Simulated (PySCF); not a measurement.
PySCF input (PW6B95/def2-TZVPD):

```python
from pyscf import gto, scf, dft

mol = gto.M(
    atom='''
    Br    0.42877912    0.09205850    0.55726937
    H    -0.38460798    1.11982315    1.13864595
    O    -1.38649416   -0.34871627   -1.87152684
    H    -1.80168252   -1.23196210   -1.90147051
    H    -0.97347071   -0.11130908   -2.72384759
    H    -0.75555457   -0.20886916   -1.04554114
    ''',
    basis='def2-tzvpd',
    charge=1,
    spin=0,
    verbose=4,
)

mf = dft.RKS(mol, xc='pw6b95').density_fit(auxbasis='def2-universal-jkfit')
mf.grids.level = 3
mf.conv_tol = 1e-9
mf.max_cycle = 100
mf.max_memory = 1500
mf.kernel()
if not mf.converged:
    mf = mf.newton()
    mf.kernel(mf.make_rdm1())
mf.analyze()
```

Output:

```
PySCF version 2.14.0

[INPUT] verbose = 4
[INPUT] num. atoms = 6
[INPUT] num. electrons = 46
[INPUT] charge = 1
[INPUT] spin (= nelec alpha-beta = 2S) = 0
[INPUT] symmetry False subgroup None
[INPUT] Mole.unit = angstrom
[INPUT] Symbol           X                Y                Z      unit          X                Y                Z       unit  Magmom
[INPUT]  1 Br     0.428779120000   0.092058500000   0.557269370000 AA    0.810275104732   0.173965352438   1.053086486909 Bohr   0.0
[INPUT]  2 H     -0.384607980000   1.119823150000   1.138645950000 AA   -0.726803747522   2.116159061448   2.151728998345 Bohr   0.0
[INPUT]  3 O     -1.386494160000  -0.348716270000  -1.871526840000 AA   -2.620094235709  -0.658978245480  -3.536673162373 Bohr   0.0
[INPUT]  4 H     -1.801682520000  -1.231962100000  -1.901470510000 AA   -3.404686526216  -2.328070964844  -3.593258497837 Bohr   0.0
[INPUT]  5 H     -0.973470710000  -0.111309080000  -2.723847590000 AA   -1.839593032186  -0.210343676377  -5.147325950157 Bohr   0.0
[INPUT]  6 H     -0.755554570000  -0.208869160000  -1.045541140000 AA   -1.427791209464  -0.394705508268  -1.975786406566 Bohr   0.0

nuclear repulsion = 96.1615322347738
number of shells = 53
number of NR pGTOs = 211
number of NR cGTOs = 133
basis = def2-tzvpd
ecp = {}

******** <class 'pyscf.df.df_jk.DFRKS'> ********
method = DFRKS
initial guess = minao
damping factor = 0
level_shift factor = 0
DIIS = <class 'pyscf.scf.diis.CDIIS'>
diis_start_cycle = 1
diis_space = 8
diis_damp = 0
SCF conv_tol = 1e-09
SCF conv_tol_grad = None
SCF max_cycles = 100
direct_scf = False
XC library pyscf.dft.libxc version 7.1.2
    S. Lehtola, C. Steigemann, M. J. T. Oliveira, and M. A. L. Marques,  SoftwareX 7, 1–5 (2018)
XC functionals = pw6b95
    Y. Zhao and D. G. Truhlar,  J. Phys. Chem. A 109, 5656 (2005)
radial grids:
    Treutler-Ahlrichs [JCP 102, 346 (1995); DOI:10.1063/1.469408] (M4) radial grids

becke partition: Becke, JCP 88, 2547 (1988); DOI:10.1063/1.454033
pruning grids: <function nwchem_prune>
grids dens level: 3
symmetrized grids: False
atomic radii adjust function: <function treutler_atomic_radii_adjust>
small_rho_cutoff = 0
Set gradient conv threshold to 3.16228e-05
Initial guess from minao.
tot grids = 73744
******** <class 'pyscf.df.df.DF'> ********
auxbasis = def2-universal-jkfit
init E= -2651.996238658
  HOMO = -0.339845468871279  LUMO = -0.0452728975526507  gap/eV = 8.01573
cycle= 1 E= -2652.69364385621  delta_E= -0.697  |g|= 0.485  |ddm|= 1.52
  HOMO = -0.520793690091844  LUMO = -0.226328733770415  gap/eV = 8.01280
cycle= 2 E= -2652.69694228038  delta_E= -0.0033  |g|= 0.479  |ddm|= 0.554
[...]
cycle= 9 E= -2652.73252081385  delta_E= -1.02e-10  |g|= 5.88e-06  |ddm|= 2.8e-05
  HOMO = -0.519553586766451  LUMO = -0.222088160708822  gap/eV = 8.09445
Extra cycle  E= -2652.73252081385  delta_E= 1.36e-12  |g|= 5.6e-06  |ddm|= 1.01e-05
converged SCF energy = -2652.73252081385
**** SCF Summaries ****
Total Energy =                       -2652.732520813849533
Nuclear Repulsion Energy =              96.161532234773830
One-electron Energy =                -3869.306346989288613
Two-electron Energy =                 1120.412293940665450
Two-electron Coulomb Energy =         1222.755620945455121
DFT Exchange-Correlation Energy =     -102.343327004789728
HOMO-LUMO gap [eV] =                     8.094446536057925
**** MO energy ****
MO #1   energy= -483.977217754464  occ= 2
MO #2   energy= -62.9982124656161  occ= 2
MO #3   energy= -56.7707050482801  occ= 2
MO #4   energy= -56.7683721058489  occ= 2
MO #5   energy= -56.7675345370102  occ= 2
MO #6   energy= -19.6638689994156  occ= 2
MO #7   energy= -9.02431615618816  occ= 2
MO #8   energy= -6.83276923581602  occ= 2
MO #9   energy= -6.82482236491297  occ= 2
MO #10  energy= -6.82217466622711  occ= 2
MO #11  energy= -2.91485789541414  occ= 2
MO #12  energy= -2.91271328736656  occ= 2
MO #13  energy= -2.91047490633553  occ= 2
MO #14  energy= -2.90399782148902  occ= 2
MO #15  energy= -2.9038926807638   occ= 2
MO #16  energy= -1.41574667879612  occ= 2
MO #17  energy= -1.02339940312084  occ= 2
MO #18  energy= -0.901959900244151 occ= 2
MO #19  energy= -0.884640057814177 occ= 2
MO #20  energy= -0.708682604190876 occ= 2
MO #21  energy= -0.652715477738816 occ= 2
MO #22  energy= -0.541805207883232 occ= 2
MO #23  energy= -0.519553586766451 occ= 2
MO #24  energy= -0.222088160708822 occ= 0
MO #25  energy= -0.187685208399181 occ= 0
MO #26  energy= -0.142196692808735 occ= 0
MO #27  energy= -0.119057734143673 occ= 0
MO #28  energy= -0.105888776813035 occ= 0
MO #29  energy= -0.0892772566269429 occ= 0
MO #30  energy= -0.0879352782601697 occ= 0
MO #31  energy= -0.0647535776140867 occ= 0
MO #32  energy= -0.0577577790909434 occ= 0
MO #33  energy= -0.0552517116330353 occ= 0
MO #34  energy= -0.0465605385480064 occ= 0
MO #35  energy= -0.0424915285970666 occ= 0
MO #36  energy= -0.0420985547599486 occ= 0
MO #37  energy= -0.000605113138211072 occ= 0
MO #38  energy= -0.000321389286625257 occ= 0
MO #39  energy= 0.0425780426773898 occ= 0
MO #40  energy= 0.0592986877586536 occ= 0
MO #41  energy= 0.0708887173522959 occ= 0
MO #42  energy= 0.0804244301821087 occ= 0
MO #43  energy= 0.0867067714543694 occ= 0
MO #44  energy= 0.090690702023118  occ= 0
MO #45  energy= 0.101910916564986  occ= 0
MO #46  energy= 0.114408285505657  occ= 0
MO #47  energy= 0.127256393168904  occ= 0
MO #48  energy= 0.133949470065129  occ= 0
MO #49  energy= 0.134888164990534  occ= 0
MO #50  energy= 0.144452087322792  occ= 0
MO #51  energy= 0.173269516370319  occ= 0
MO #52  energy= 0.218139021012658  occ= 0
MO #53  energy= 0.234877278770763  occ= 0
MO #54  energy= 0.236523273873063  occ= 0
MO #55  energy= 0.247059507388084  occ= 0
MO #56  energy= 0.262893248013166  occ= 0
MO #57  energy= 0.274544644003726  occ= 0
MO #58  energy= 0.280159897901371  occ= 0
MO #59  energy= 0.307684121175993  occ= 0
MO #60  energy= 0.330999227804724  occ= 0
MO #61  energy= 0.335583635544373  occ= 0
MO #62  energy= 0.340929618969054  occ= 0
MO #63  energy= 0.378377813948587  occ= 0
MO #64  energy= 0.404948301353141  occ= 0
MO #65  energy= 0.440243246431944  occ= 0
MO #66  energy= 0.468562613301052  occ= 0
MO #67  energy= 0.484813265259486  occ= 0
MO #68  energy= 0.50413208344761   occ= 0
MO #69  energy= 0.531823723254441  occ= 0
MO #70  energy= 0.580445379347069  occ= 0
MO #71  energy= 0.652171243596105  occ= 0
MO #72  energy= 0.683226695264627  occ= 0
MO #73  energy= 0.855497867962704  occ= 0
MO #74  energy= 0.950757197195081  occ= 0
MO #75  energy= 1.13209667973488   occ= 0
MO #76  energy= 1.14911468361775   occ= 0
MO #77  energy= 1.23439336345523   occ= 0
MO #78  energy= 1.2674310514721    occ= 0
MO #79  energy= 1.28607713576451   occ= 0
MO #80  energy= 1.30025646149424   occ= 0
MO #81  energy= 1.30050054594577   occ= 0
MO #82  energy= 1.30839714366834   occ= 0
MO #83  energy= 1.31015045444277   occ= 0
MO #84  energy= 1.31245166076797   occ= 0
MO #85  energy= 1.31926964028289   occ= 0
MO #86  energy= 1.33311194134544   occ= 0
MO #87  energy= 1.38036053960951   occ= 0
MO #88  energy= 1.41550047971232   occ= 0
MO #89  energy= 1.43098652412637   occ= 0
MO #90  energy= 1.45085349170522   occ= 0
MO #91  energy= 1.4949195542358    occ= 0
MO #92  energy= 1.52212408846233   occ= 0
MO #93  energy= 1.59612985459641   occ= 0
MO #94  energy= 1.64016449305229   occ= 0
MO #95  energy= 1.64077037827339   occ= 0
MO #96  energy= 1.66044660600944   occ= 0
MO #97  energy= 1.74310858043901   occ= 0
MO #98  energy= 1.82186641756137   occ= 0
MO #99  energy= 1.8557812339958    occ= 0
MO #100 energy= 1.93028360267852   occ= 0
MO #101 energy= 2.10078515556669   occ= 0
MO #102 energy= 2.12056570750495   occ= 0
MO #103 energy= 2.21459698188647   occ= 0
MO #104 energy= 2.36110577140818   occ= 0
MO #105 energy= 2.41780084269779   occ= 0
MO #106 energy= 2.45731957400347   occ= 0
MO #107 energy= 2.47375041841697   occ= 0
[...]
```
